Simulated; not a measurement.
Reaction (formal exchange of groups at a C–N bond): `NC#C[O][GeH3]` + CH₄ → `CC#C[O][GeH3]` + NH₃

Computed with an electronic-structure code on PBE0-D4/def2-TZVP structures; ΔE is electronic, products minus reactants. CBS: MP2 limit from def2 TZ/QZ plus the TZ coupled-cluster correction, frozen cores. This one scheme is used for every species. DFT in def2-TZVPP. For Ge outer-core shells are correlated without core-valence functions, which leaves a few kJ/mol of doubt a bond. Scalar relativity is left out up to krypton. One conformer a species, not always the lowest.

`NC#C[O][GeH3]`:

```xyz
10

N     0.876    1.384   -2.225
C     0.384    0.458   -1.367
C    -0.064   -0.417   -0.675
O    -0.550   -1.373    0.061
Ge   -0.677   -1.024    1.839
H     1.848    1.613   -2.082
H     0.314    2.218   -2.310
H     0.741   -0.734    2.346
H    -1.602    0.188    1.998
H    -1.269   -2.313    2.415
```

CH₄:

```xyz
5

C     0.000    0.000    0.000
H    -0.128    1.045   -0.279
H    -0.977   -0.455    0.161
H     0.585   -0.062    0.917
H     0.519   -0.528   -0.799
```

`CC#C[O][GeH3]`:

Cartesian coordinates in Å:
```
C -1.898 -1.653 -0.158
C -0.596 -1.009 -0.109
C 0.490 -0.496 -0.070
O 1.669 0.040 -0.030
Ge 1.751 1.843 0.183
H -1.954 -2.488 0.546
H -2.696 -0.952 0.099
H -2.112 -2.045 -1.156
H 1.069 2.171 1.516
H 3.255 2.117 0.189
H 1.023 2.471 -1.010
```

NH₃:

```xyz
4

N     0.096    0.188   -0.187
H     0.314    0.458    0.764
H    -0.910    0.082   -0.242
H     0.500   -0.728   -0.335
```

| level | ΔE (kJ/mol) |
| --- | --- |
| ωB97X-V | -38.2 |
| PBE0 | -35.7 |

Question: What does CCSD(T)/CBS give? (Best estimate.)

Answer: the program gave: -46.8 kJ/mol. The listed levels differ from it by 8.6, 11.1 kJ/mol.

Largest T1 diagnostic among the species: 0.013.

From PBE to PBE0 (25 % exact exchange), in def2-TZVPP and without D4, ΔE moves by −3.2 kJ/mol. In def2-TZVPP, CCSD(T) changes the Hartree–Fock value by −3.1 kJ/mol (the triples alone add +0.1 kJ/mol) and MP2 changes it by −5.3 kJ/mol.

CCSD(T)/CBS has its own doubt, a few kJ/mol and more with outer-core shells, so smaller differences from it don't rank the levels.

Wall-clock times of runs on species here (4 to 11 atoms): PBE0-D4/def2-TZVPP single point (4 runs), 0.25 to 3.3 s each on 2 to 4 threads; wB97X-V/def2-TZVPP single point (4 runs), 0.75 to 8.5 s each on 2 to 4 threads; PBE0-D4/def2-TZVP vibrational analysis (2 runs), 1.7 to 7.5 s each on 2 threads; PBE0-D4/def2-TZVP relaxation (4 runs), 0.85 to 26 s each on 2 to 4 threads; CCSD(T)/def2-TZVPP single point (4 runs), 0.55 s to 4.4 min each on 2 to 4 threads. They ran on various AMD EPYC and Arm Neoverse processors (where recorded). Some hosts were shared, so the times are rough. The program was a development build.
